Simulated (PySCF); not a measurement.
1-fluoro-1-methoxyethene (C3H5FO), SMILES FC(=C)OC.

The structure is a stationary point at r2SCAN-D4/def2-SVP. The geometry has at least one imaginary mode, so it is a saddle point at that level. One conformer was computed; it need not be the lowest.

All values below come from TDA-PBE0/def2-SVPD in PySCF.

Vertical excitations. The molecule is in vacuum. State labels are in the subgroup Cs.

```csv
state,symmetry,energy (eV),λ (nm),f,main pairs
S1,A",6.13,202,0.032,HOMO→LUMO 94 %
S2,A",6.85,181,0.006,HOMO→LUMO+2 93 %
S3,A',7.46,166,0.549,HOMO→LUMO+1 85 %
S4,A",7.52,165,0.004,"HOMO→LUMO+3 71 %, HOMO→LUMO+4 19 %"
S5,A",7.71,161,0.004,"HOMO→LUMO+4 78 %, HOMO→LUMO+3 18 %"
S6,A",7.95,156,0.004,HOMO→LUMO+6 86 %
S7,A',8.13,153,0.053,HOMO→LUMO+5 96 %
S8,A",8.60,144,0.013,HOMO→LUMO+7 94 %
S9,A",9.13,136,0.001,"HOMO→LUMO+10 79 %, HOMO→LUMO+9 15 %"
S10,A",9.28,134,0.035,"HOMO→LUMO+9 80 %, HOMO→LUMO+10 15 %"
T1,A',4.36,284,0,HOMO→LUMO+1 95 %
T2,A",5.97,208,0,HOMO→LUMO 88 %
T3,A",6.66,186,0,HOMO→LUMO+2 85 %
T4,A",7.29,170,0,"HOMO→LUMO+3 63 %, HOMO→LUMO+6 16 %, HOMO→LUMO+4 14 %"
```
Triplets are in the Tamm–Dancoff approximation.
